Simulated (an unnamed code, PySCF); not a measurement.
C3H5ClOSi, SMILES Cl[Si@@H]1C=COC1. Atoms are numbered in the order given.

```xyz
11

Cl    -1.9339    -0.7413     0.6912
Si    -0.3550    -0.2815    -0.5948
C      1.2772    -0.9550    -0.1073
C      2.0448     0.0955     0.2764
O      1.6178     1.3683     0.2191
C      0.2893     1.4991    -0.3421
H     -0.8755    -0.5574    -1.9601
H      1.6589    -1.9738    -0.0296
H      3.0674     0.0378     0.6685
H     -0.3059     2.1167     0.3484
H      0.3863     2.0521    -1.2924
```

Geometry optimised at r2SCAN-D4/def2-SVP. The structure was generated by enumeration; whether it is a known compound was not checked. The values are those of a single conformer.

Two levels are set side by side: PBE-D3(BJ)/def2-SVP (unnamed code) and r2SCAN-D4/def2-SVP (unnamed code). Each level has its own optimised geometry; the coordinates shown are those of the second. Frequencies come from the Hessian of PySCF at each geometry. Differences are taken from unrounded values.

```
quantity                            r2SCAN-D4  PBE-D3(BJ)  PBE-D3(BJ) minus r2SCAN-D4
----------------------------------  ---------  ----------  --------------------------
mean bond length (Å)                    1.442       1.449                       0.008
bond Cl1–Si2 (Å)                        2.088       2.097                       0.009
bond Si2–C3 (Å)                         1.832       1.841                       0.010
bond Si2–C6 (Å)                         1.910       1.921                       0.011
bond C3–C4 (Å)                          1.356       1.363                       0.006
bond C4–O5 (Å)                          1.344       1.351                       0.008
bond O5–C6 (Å)                          1.448       1.451                       0.003
bond Si2–H7 (Å)                         1.487       1.499                       0.012
bond C3–H8 (Å)                          1.091       1.097                       0.006
bond C4–H9 (Å)                          1.097       1.104                       0.007
bond C6–H10 (Å)                         1.101       1.109                       0.007
bond C6–H11 (Å)                         1.104       1.111                       0.008
highest harmonic wavenumber (cm⁻¹)       3241        3179                         -62
mean harmonic wavenumber (cm⁻¹)          1224        1191                         -32
zero-point energy (kcal/mol)            47.23       45.99                       -1.24
```
